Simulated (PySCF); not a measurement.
**Adding and removing an electron: GeAt**

r²SCAN; basis Ge def2-SVP, At def2-SVP with ECP60; scalar-relativistic core potentials; PySCF 2.14. Neutral (UKS): doublet (π ↑), Re = 2.628 Å, ωe = 216 cm⁻¹, De = 2.96 eV, HOMO -4.43 eV, LUMO -3.93 eV.

GeAt⁺ (UKS): singlet (closed shell), Re = 2.499 Å, ωe = 268 cm⁻¹. The energies at the minima are -2339.33651 hartree for GeAt and -2339.07420 for GeAt⁺.

Q: Work out the adiabatic ionisation energy, without and with harmonic zero-point energies (1 hartree = 27.2114 eV, 1 eV = 8065.5 cm⁻¹), and the change of the bond length.

A: At r²SCAN: 0.26231 hartree = 7.138 eV between the minima; the zero-point term (268.0 − 216.0)/2 cm⁻¹ = +0.003 eV makes it 7.141 eV. Re changes by -12.9 pm against the neutral. The electron leaves a π orbital, and the shorter bond of the ion fits an antibonding orbital, or a change in how ionic the bond is.

These are scalar-relativistic numbers at best; spin–orbit coupling would shift them, the dissociation energy most. States were picked by a PBE0 search and need not be the measured ground states.
